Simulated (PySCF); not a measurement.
Telling isomers of C4H5Br apart by NMR

PySCF calculation with B3LYP/pcJ-1 (pcSseg-1 on Br) coupling constants (spin–dipole term left out of most H,H and C,H couplings), coordinates at the PBE0-D3(BJ)/def2-SVP level and NMR shieldings at PBE0/pcSseg-1/GIAO; relativity neglected, averaged over atoms made equivalent by symmetry, fast rotation or ring inversion, a single conformation, no solvent.

Shifts are taken against calculated references (same method and geometry level): TMS for ¹H (σ = 31.27 ppm) and ¹³C (σ = 184.41 ppm). Multiplet labels drop J under 1 Hz and among equivalent protons, and merge close values. Unscaled 3J(H,H) run several per cent high. Shifts are as computed. Against solution values, carbons near 30 ppm lie about +2 ppm off and those near 130 ppm about +5 ppm; carbons on Br a further +13 ppm. Of 1309 compounds with measured shifts, 239 miss one by over three times the rms of a fit or turn the order of signals round; such compounds aren't used in these exercises. Spin–orbit coupling, which shields carbons bonded to Br, is absent.

(1) Tabulate the signals of `C=C1C[C@H]1Br`, `C[C@H]1C=C1Br` and their relative energies.

(2) What is the quickest way to tell C=C1C[C@H]1Br from C[C@H]1C=C1Br?

Results:

(1) 
| SMILES | carbon types | δC | δH | E rel. (kcal/mol) |
| --- | --- | --- | --- | --- |
| C=C1C[C@H]1Br | 1×C 1×CH 2×CH2 | 140.9, 118.0, 27.7, 17.4 | 6.22 (td, 1H), 6.04 (q, 1H), 3.15 (m, 1H), 1.72 (m, 1H), 1.35 (dtd, 1H) | 0.0 |
| C[C@H]1C=C1Br | 1×C 2×CH 1×CH3 | 138.2, 124.0, 26.3, 23.8 | 7.33 (d, 1H), 2.04 (qd, 1H), 1.17 (d, 3H) | 14.2 |

Energies are electronic energies at PBE0/pcSseg-1 on these geometries, without zero-point or thermal terms, each for the one conformer computed, which needn't be the lowest.

(2) Both give the same number of carbon signals, but DEPT or the intensities differ. The first has a terminal =CH2 carbon at 118.0 ppm, the second an alkene CH at 124.0 ppm. Their most deshielded carbons lie at 140.9 and 138.2 ppm. In the proton spectra the most deshielded non-exchanging signals are 6.22 (td, J = 3.7, 1.5 Hz, 1H) and 7.33 (d, J = 2.0 Hz, 1H).

Time and hardware: 4 timed runs behind this (inputs of 10 atoms) took 12 to 51 s of wall time each, on one thread (processor not recorded).
